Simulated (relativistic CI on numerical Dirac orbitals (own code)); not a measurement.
# Rn¹²⁺: computed level list

Calculated at this level of theory: Dirac-Coulomb-Breit CI, separate exchange-only KLI orbitals for each configuration, model QED (radiative potential, 1s self-energy scaled to tabulated hydrogen-like ionisation energies), unscaled Slater integrals (own radial code, finite nucleus).

Configuration list (outside the closed core [Kr] 4d10 4f14): 5s²5p⁶5d⁶, 5s²5p⁶5d⁵5f, 5s²5p⁶5d⁵6s, 5s²5p⁵5d⁷, 5s²5p⁶5d⁵6p, 5s²5p⁶5d⁵5g, 5s5p⁶5d⁷, 5s²5p⁶5d⁴6s6p, 5s²5p⁶5d⁴5f6s, 5s²5p⁵5d⁶5f, 5s²5p⁶5d⁵7s, 5s²5p⁵5d⁶5g, 5s²5p⁶5d⁵7p, 5s²5p⁵5d⁶6s, 5s²5p⁶5d⁵8s, 5s²5p⁶5d⁴6s², 5s²5p⁶5d³5f6s², 5s²5p⁶5d³6s²6p, 5s²5p⁶5d³5g6s², 5p⁶5d⁸, 5p⁵5d⁹, 5s5p⁶5d⁵6s², 5s5p⁶5d⁴5f6s², 5s5p⁶5d⁴6s²6p, 5s5p⁶5d⁴5g6s². Double excitations out of closed p, d and f shells are left out; levels of such configurations are missing from the list, as are those of other unlisted configurations, and high levels can miss mixing partners. These lack a partner that the ground configuration has and come out too high: 5s²5p⁵5d⁶5f, 5s²5p⁵5d⁶5g, 5s²5p⁵5d⁶6s.

The lowest level is 5s²5p⁶5d⁶ ⁵D4, with 54 % of that term; Hund's rules for 5s²5p⁶5d⁶ give ⁵D with J = 4, in agreement.

```csv
No.,Configuration,Term,J,E (cm⁻¹),%,Lifetime (s)
1,5s²5p⁶5d⁶,⁵D,4,0,54,
2,5s²5p⁶5d⁶,³P,2,11746,40,3.76e+02
3,5s²5p⁶5d⁶,⁵D,3,30093,78,1.27e-03
4,5s²5p⁶5d⁶,⁵D,0,30926,44,1.12e+01
5,5s²5p⁶5d⁶,⁵D,1,37468,64,1.39e-03
6,5s²5p⁶5d⁶,⁵D,4,38118,30,9.78e-04
7,5s²5p⁶5d⁶,³G,5,48763,55,4.66e-03
8,5s²5p⁶5d⁶,³H,6,48966,72,3.70e+01
9,5s²5p⁶5d⁶,³F,2,58290,52,1.13e-03
10,5s²5p⁶5d⁶,³G,3,59591,33,1.16e-03
11,5s²5p⁶5d⁶,⁵D,2,69752,47,4.85e-04
12,5s²5p⁶5d⁶,³D,1,76472,54,1.31e-03
13,5s²5p⁶5d⁶,³G,4,76803,43,3.22e-03
14,5s²5p⁶5d⁶,³P,0,78625,88,1.47e-03
15,5s²5p⁶5d⁶,³D,2,81399,40,7.71e-04
16,5s²5p⁶5d⁶,¹S,0,83361,53,3.23e-04
17,5s²5p⁶5d⁶,³F,3,84872,48,1.15e-03
18,5s²5p⁶5d⁶,³F,4,85447,44,3.93e-04
19,5s²5p⁶5d⁶,³H,5,90163,55,8.02e-04
20,5s²5p⁶5d⁶,¹F,3,92606,37,4.87e-04
21,5s²5p⁶5d⁶,¹I,6,96489,72,1.06e-03
22,5s²5p⁶5d⁶,³G,3,98480,50,6.84e-04
23,5s²5p⁶5d⁶,³P,1,107929,65,6.13e-04
24,5s²5p⁶5d⁶,¹G,4,110636,62,6.93e-04
25,5s²5p⁶5d⁶,¹D,2,111610,41,5.45e-04
26,5s²5p⁶5d⁶,³F,2,129488,77,3.34e-04
27,5s²5p⁶5d⁶,³P,1,130164,74,1.38e-04
28,5s²5p⁶5d⁶,³F,4,131672,70,3.91e-04
29,5s²5p⁶5d⁶,¹G,4,152014,62,2.09e-04
30,5s²5p⁶5d⁶,³P,2,157823,55,2.44e-04
31,5s²5p⁶5d⁶,³F,3,159391,47,2.57e-04
32,5s²5p⁶5d⁶,¹D,2,164773,90,3.50e-04
33,5s²5p⁶5d⁶,³P,0,169547,47,1.86e-04
34,5s²5p⁶5d⁶,¹S,0,214831,76,1.06e-04
35,5d⁵(6S)6s,⁷S,3,441229,53,3.59e-06
36,5d⁵(6S)6s,⁵S,2,460093,21,6.20e-07
37,5d⁵(6S)6s,⁷S,3,475549,24,1.28e-06
38,5d⁵(6S)6s,⁵S,2,484147,36,6.49e-07
39,5d⁵(4G)6s,⁵G,4,493256,40,1.38e-06
40,5d⁵(4D)6s,⁵D,2,496551,39,1.02e-06
41,5d⁵(4G)6s,⁵G,6,496901,58,1.18e-06
42,5d⁵(4D)6s,⁵D,1,498833,38,1.26e-06
43,5d⁵(4G)6s,⁵G,5,499389,55,1.39e-06
44,5d⁵(4G)6s,⁵G,3,500723,47,9.43e-07
45,5d⁵(4D)6s,⁵D,3,506601,36,7.69e-07
```

Energies count from the lowest computed level; lifetimes are radiative, by E1, M1, E2, M2, E3 decay to levels of this space only. Percentages are summed over parent terms; the parents shown are those of the largest component, closed shells are left out there.

The mean weight of the leading LS term, summed over parents, in these 45 levels is 53 %, and that of the leading jj configuration (from the same eigenvectors) 80 %, so jj coupling describes them better and the LS labels are nominal.

At this charge energies of transitions that change n are usually good to better than 1 %, and those within a shell (Δn = 0) to a few per cent. Terms inside the open d or f shell come out 10 to 20 % too wide with unscaled integrals. Levels and lines within the n = 5 or 6 shells can be off by up to 10 % or somewhat more, and those that change n by about 2 %, since core polarisation is missing.

LS names give the leading component of a level, which can be under half, so a name can repeat, a term be missing and a line seem to break the LS rules.

The run behind this needed 18 s (wall time) on one thread of Intel Xeon Platinum 8223CL (Skylake/Cascade Lake). The host was shared, so the time is rough.
